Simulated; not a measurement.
Q: The mean radii <r> (bohr) of the occupied orbitals of an atom or ion are listed with their occupations. All-electron calculation, non-relativistic Kohn-Sham, LB94 model potential, spin-polarised, spherical densities, point nucleus. Program: a radial shooting solver on a logarithmic mesh with Libxc functionals.

orbital  occ.      <r>
1s          2  0.01506

Name the element and its charge. Open shells, if any, are filled with parallel spins first.

A: Z = 100, fermium, charge +98: Fm98+ in [He]. The 1s radius gives Z: for a bare nucleus <r> = 1.5/Z, 0.015 bohr for Z = 100, and screening makes it slightly larger (0.01506 here). The occupations add up to 2, and the charge is Z minus that.

Time and hardware: the calculation behind this needed 0.04 s of wall time on one thread (processor not recorded).
